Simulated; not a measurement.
Values are calculated unless marked as measured or tabulated.
Mean orbital radii <r> (bohr) of the dubnium ion Db2+, [Rn] 5f14 6d2 7s1, at several levels of relativity; Dirac values are averaged over j with weights 2j + 1. Spin-unpolarised spherical Kohn-Sham, LDA (Slater exchange, Perdew-Wang correlation), point nucleus unless stated (finite: rms radius 5.9599 fm), a radial shooting solver on a logarithmic mesh with Libxc functionals. A level marked "c x" has the speed of light scaled by that factor and shares open shells by 2j + 1; other Dirac levels either fill j = l - 1/2 first or share by 2j + 1.

| shell | non-rel. | Dirac, 2j+1 shares | Dirac, low j first | Dirac, 2j+1 shares, finite nucleus | change of magnitude, last against first (%) |
|---|---|---|---|---|---|
| 4s | 0.3082 | 0.2565 | 0.2565 | 0.2571 | -16.56 |
| 4p | 0.3055 | 0.2803 | 0.2803 | 0.2803 | -8.25 |
| 4d | 0.2975 | 0.2931 | 0.2931 | 0.2931 | -1.50 |
| 4f | 0.2770 | 0.2813 | 0.2813 | 0.2812 | +1.52 |
| 5s | 0.6137 | 0.5147 | 0.5147 | 0.5159 | -15.93 |
| 5p | 0.6321 | 0.5839 | 0.5839 | 0.5839 | -7.62 |
| 5d | 0.6796 | 0.6763 | 0.6763 | 0.6762 | -0.50 |
| 6s | 1.360 | 1.109 | 1.110 | 1.113 | -18.16 |
| 5f | 0.8460 | 0.9024 | 0.9030 | 0.9020 | +6.62 |
| 6p | 1.506 | 1.391 | 1.392 | 1.390 | -7.65 |
| 6d | 2.067 | 2.166 | 2.178 | 2.165 | +4.74 |
| 7s | 3.281 | 2.745 | 2.754 | 2.753 | -16.10 |

Run times: 4 timed runs behind this took 0.14 to 0.22 s of wall time each, on one thread of Arm Neoverse V2. The hosts were shared with other jobs, which can slow a run.
